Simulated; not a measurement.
Reactions of `[OH][Al]([Cl])[Cl]`.

Isolated molecules relaxed with PBE0-D4/def2-TZVP; ΔE leaves out vibrations. CCSD(T)/CBS is the MP2 limit (def2-TZVPP, def2-QZVPP) plus CCSD(T) − MP2 in def2-TZVPP, frozen cores. This one scheme is used for every species. Functionals use def2-TZVPP. B3LYP here is the variant with VWN-RPA as its local correlation; programs differ in this. For Se outer-core shells are correlated without core-valence functions, which leaves a few kJ/mol of doubt a bond. Scalar relativity is left out up to krypton. Each species was taken in one conformer, which may not be the lowest.

```csv
reaction,r2SCAN-D4 (kJ/mol),B2PLYP (kJ/mol),B3LYP-D4 (kJ/mol),PBE-D4 (kJ/mol)
`[OH][Al]([Cl])[Cl]` + `CO[Si]OC` → `C[O][Al]([OH])[Cl]` + `CO[Si]Cl`,15,14,14,12
`[OH][Al]([Cl])[Cl]` + `OCC[SiH2]S` → `[OH][Al]([SH])[Cl]` + `OCC[SiH2]Cl`,9,7,9,7
`[OH][Al]([Cl])[Cl]` + `OC(F)([SiH3])[SeH]` → `[Cl][Al]([Cl])[SeH]` + `OC(O)(F)[SiH3]`,-4,1,2,-4
`[OH][Al]([Cl])[Cl]` + `N[SiH](F)Cl` → `[OH][Al]([F])[Cl]` + `N[SiH](Cl)Cl`,30,30,28,24
```

Give the CCSD(T)/CBS values in the same order. (An estimate is asked.)

Computed: 17, 9, 0, 28 kJ/mol.

Largest T1 diagnostic: 0.014, for `CO[Si]OC`.

Wall times of runs on species here (5 to 13 atoms): PBE-D4/def2-TZVPP single point (13 runs), 1.4 to 4.1 s each; PBE0-D4/def2-TZVP vibrational analysis (11 runs), 35 s to 3.6 min each. They ran on 2 to 4 threads of various AMD EPYC, Arm Neoverse and Intel Xeon processors (where recorded). Some hosts were shared, and the program was a development build.
